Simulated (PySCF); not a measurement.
**`InChI=1S/C6H11FS/c1-4(5(2)7)6(3)8/h4-5H,1-3H3/t4-,5-/m0/s1`**

Geometry (Å), atoms numbered from 1 in this order:
```xyz
19

C     2.0116    0.4876    0.2452
C     0.9274    0.4354   -0.7670
S     0.9582    1.3792   -2.0920
C    -0.2203   -0.5118   -0.5533
C     0.2517   -1.9188   -0.1751
C    -1.2049    0.0185    0.5130
C    -1.7219    1.4180    0.2273
F    -0.5947    0.0149    1.7555
H     2.6689    1.3321    0.0546
H     2.6015   -0.4288    0.1996
H     1.5999    0.5589    1.2511
H    -0.7886   -0.5626   -1.4879
H     0.9715   -2.2838   -0.9040
H    -0.5973   -2.5988   -0.1614
H     0.7094   -1.9219    0.8107
H    -2.0365   -0.6936    0.5997
H    -2.4266    1.7155    1.0001
H    -2.2199    1.4402   -0.7373
H    -0.8993    2.1289    0.2139
```

Computed, not measured: TDDFT CAM-B3LYP/def2-SVPD circular dichroism and optical rotation, one conformer, gas phase in PySCF. Geometry: GFN2-xTB.

The molecule is flexible and this is one conformer; a measurement averages over conformers. States above about 7.7 eV (minus the energy of the highest occupied orbital) lie near or above the ionisation threshold and depend on the basis.

Stereocentres: C4 S, C6 S.

(1) What is the specific rotation at 633, 589.3 nm?

Answers

(1) [α] in deg dm⁻¹ (g/mL)⁻¹:
| λ (nm) | origin-invariant length gauge | modified velocity gauge | length gauge (centre of mass) | isotropic polarisability (au) |
| --- | --- | --- | --- | --- |
| 633 | -192.5 | -213.9 | -193.6 | 96.2 |
| 589.3 | -280.2 | -314.2 | -281.5 | 96.7 |

The shortest wavelength is close to the first absorption, where this undamped response comes out too large.

Task: And for the mirror image at 589.3 nm?

Result: +280.2 deg dm⁻¹ (g/mL)⁻¹ (origin-invariant length gauge): the same size and the opposite sign.

Task: What is the molar rotation [Φ] = [α]·M/100 of the geometry above at 589.3 nm?

Result: With M = 134.21 g/mol, -376.0 deg cm² dmol⁻¹ (origin-invariant length gauge).

The first excitation lies at 2.51 eV (493 nm) with R = -1.8 × 10⁻⁴⁰ esu² cm² (velocity form).

Time and hardware: the PySCF run behind this (19 atoms in its input) took 5 min of wall time on one thread of Arm Neoverse V1, with a peak memory of 1.2 GiB. The host was shared with other jobs.
